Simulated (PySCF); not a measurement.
An unknown gives this computed stick spectrum. Computed with TDDFT B3LYP/def2-SVPD, vertical, gas phase, core orbitals frozen in the response (PySCF 2.14.0, density-fitted response routines). Geometries: GFN2-xTB, one conformer each.

```
state  E (eV)  λ (nm)       f
   S1    2.43   510.9  0.0000
   S2    3.10   399.4  0.0003
   S3    3.66   339.1   0.025
   S4    4.15   298.9   0.248
   S5    5.16   240.2   0.028
   S6    5.54   223.8  0.0057
   S7    5.65   219.3  0.0048
   S8    5.66   219.1  0.0056
```

Orbital energies (eV): HOMO-3 -9.01, HOMO-2 -8.23, HOMO-1 -6.05, HOMO -5.43, LUMO -1.78, LUMO+1 -1.52, LUMO+2 0.40.

Task: Which candidate is it?
A. `C#CC(=C)C(Cl)(Cl)Cl`
B. `C=CC/N=C\C`
C. `CC(=S)C=C1C=C1`
D. `C=CS[SiH2]SC`

Result: C. Its S1, at 2.43 eV, is the lowest among the candidates; the nearest of the others has S1 at 4.84 eV. S1 is HOMO→LUMO (95%). Löwdin shares by element: HOMO sulfur 76%, carbon 15% or more; LUMO carbon 56% or more, sulfur 25% (atoms not listed hold the other 18%). At the same level the other candidates give, for their lowest levels:
- `C=CS[SiH2]SC`: 4.97 eV (f 0.002); 5.21 eV (f 0.002); 5.33 eV (f 0.002); 5.57 eV (f 0.264); 5.67 eV (f 0.004); T1 3.90 eV; HOMO -6.41, LUMO -0.52 eV
- `C=CC/N=C\C`: 4.84 eV (f 0.002); 6.03 eV (f 0.001); 6.05 eV (f 0.004); 6.33 eV (f 0.022); 6.89 eV (f 0.004); T1 4.11 eV; HOMO -6.79, LUMO -0.45 eV
- `C#CC(=C)C(Cl)(Cl)Cl`: 5.09 eV (f 0.000); 5.27 eV (f 0.134); 5.48 eV (f 0.000); 5.67 eV (f 0.001); 5.92 eV (f 0.000); T1 3.45 eV; HOMO -7.53, LUMO -1.92 eV

Orbitals of the list HOMO-3 to LUMO+2 that lie within 0.01 eV of each other are written together with a slash and their weights summed (≥ marks a lower bound); for degenerate orbitals outside that list single weights are arbitrary.

Shape of the structure used: `[CH3:1][C:2](=[S:3])[CH:4]=[C:5]1[CH:6]=[CH:7]1`: C1–C2–C4–C5 180°.
Triplets come from the Tamm–Dancoff approximation.

Cost: 4 timed runs behind this (TDDFT B3LYP/def2-SVPD; inputs of 11 to 15 atoms) took 22 to 99 s of wall time each, on one thread of Arm Neoverse V1 or Intel Xeon at 2.5 GHz (where recorded). Some hosts were shared with other jobs, which can slow a run.
